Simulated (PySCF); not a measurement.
**Gas-phase XPS of `FB(F)C[AsH2]`, computed**

Species: CH₄AsBF₂.
Cartesian coordinates in Å at the PBE0-D3(BJ)/def2-SVP level; atoms count from 1:
```xyz
9
CH4AsBF2 angstrom
F     -1.119    0.951    1.710
B     -0.984    0.857    0.396
F     -1.207    1.966   -0.291
C     -0.542   -0.454   -0.297
As     1.452   -0.460   -0.399
H     -0.898   -0.534   -1.334
H     -0.825   -1.358    0.257
H      1.579    0.973   -0.910
H      1.676   -0.019    1.046
```

Computed, not measured: PySCF 2.14.0, delta-SCF UKS SCAN, pcX-2 on the ionised atom, pcseg-1 elsewhere, spin-free X2C. Each binding energy is the total energy of the core-ionised species, with the hole localised on one atom, minus that of the ground state; both are solved self-consistently, so orbital relaxation is included.

Problem. List the computed XPS lines with their assignment.

Solution. 
```tsv
atom(s)	environment	level	binding energy (eV)	count
B2	three-coordinate boron	B 1s	199.05	1
C4	sp3 carbon bound to boron	C 1s	290.74	1
F1/F3	boron-bound fluorine	F 1s	693.29	2
```

Problem. What is the longest wavelength that can ionise C 1s of C4 vertically?

Solution. λ = hc/E = 12398.42 eV Å / 290.74 eV = 42.644 Å.

Problem. Give the binding energy of C 1s of C4 in hartree and in kJ/mol.

Solution. 290.74 eV = 10.6845 Eh = 28052 kJ/mol.

Atoms equivalent by their bonding share one computed value, that of the first of them. No level of arsenic is listed. One conformer (not necessarily the lowest) at the PBE0-D3(BJ)/def2-SVP geometry, without solvent, vibrations or thermal averaging.

Rough CPU time on one thread of a shared machine: about 15 s.

Time and hardware: the PySCF run behind this (9 atoms in its input) took 15 s on one thread (processor not recorded).
